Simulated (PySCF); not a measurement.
## Spectroscopy problems

- PBE0-D3(BJ)/def2-SVP geometry
- PBE0/pcSseg-1 with gauge-including orbitals
- run in PySCF
- isolated molecule, non-relativistic Hamiltonian, averaged over atoms made equivalent by symmetry, fast rotation or ring inversion, one conformer

Chemical shifts δ = σref − σ; $^{1}$H (31.27 ppm) and $^{13}$C (184.41 ppm) against TMS, all at this level. Splittings of carbon signals by F and P are missing where no couplings were computed. Where no couplings were computed, multiplicities follow the n + 1 count of equivalent neighbours, and m marks all less simple cases (inequivalent or close neighbours, rings, F or P nearby). Shifts are as computed. Against solution values, carbons near 30 ppm lie about +2 ppm off and those near 130 ppm about +5 ppm. Of 1211 compounds with measured shifts, 218 miss one by over three times the rms of a fit or turn the order of signals round; such compounds aren't used in these exercises.

Problem. C$_{6}$H$_{9}$FO$_{2}$. $^{1}$H NMR (500 MHz, computed): δ 4.09 (m, 1H), 4.08 (m, 1H), 3.41 (m, 1H), 3.12 (m, 1H), 2.44 (m, 1H), 2.05 (m, 1H), 1.45 (d, 3H). $^{13}$C{$^{1}$H} NMR (computed): δ 205.1, 96.3, 79.9, 68.7, 44.7, 20.0. Give a structure.

Solution. `C[C@@H]1OCCC(=O)[C@H]1F`. The formula gives 2 degrees of unsaturation (1 ring in the answer). 6 carbon signals for 6 carbons: no two carbons are equivalent. Carbon types of the structure: 1 × C, 2 × CH, 2 × CH2, 1 × CH3, which accounts for all hydrogens. δC 205.1: ketone carbonyl carbon; low-lying n→π* states of the double bond to the heteroatom give a large paramagnetic term (-270 ppm). δC 96.3: sp3 CH bonded to F, α to a carbonyl; the inductive effect lowers its shielding. δC 79.9: sp3 CH bonded to O; the inductive effect lowers its shielding. δC 68.7: sp3 CH2 bonded to O; deshielded by the electronegative neighbour.

The data come from this structure; uniqueness wasn't tested.

Problem. C$_{6}$H$_{9}$FO$_{2}$. $^{1}$H NMR (600 MHz, computed): δ 4.23 (m, 1H), 3.86 (m, 1H), 3.39 (m, 1H), 3.18 (m, 1H), 3.13 (m, 1H), 1.88 (m, 1H), 1.44 (d, 3H). $^{13}$C{$^{1}$H} NMR (computed): δ 209.8, 96.2, 79.7, 70.1, 42.8, 18.2. Identify the compound.

Solution. SMILES C[C@@H]1OCCC(=O)[C@@H]1F. The formula gives 2 degrees of unsaturation (1 ring in the answer). 6 carbon signals for 6 carbons: no two carbons are equivalent. Carbon types of the structure: 1 × C, 2 × CH, 2 × CH2, 1 × CH3, which accounts for all hydrogens. δC 209.8: ketone carbonyl carbon; the double bond to the heteroatom, with no lone-pair donor beside it, deshields it most. δC 96.2: sp3 CH bonded to F, α to a carbonyl; deshielded by the electronegative neighbour. δC 79.7: sp3 CH bonded to O; the inductive effect lowers its shielding. δC 70.1: sp3 CH2 bonded to O; pulled downfield by the heteroatom.

The data come from this structure; uniqueness wasn't tested.

Time and hardware: of two timed runs behind this (PBE0/pcSseg-1 NMR shielding; inputs of 18 atoms), the shorter took 52 s of wall time and the longer 73 s, on one thread of Arm Neoverse N1. The hosts were shared with other jobs, which can slow a run.
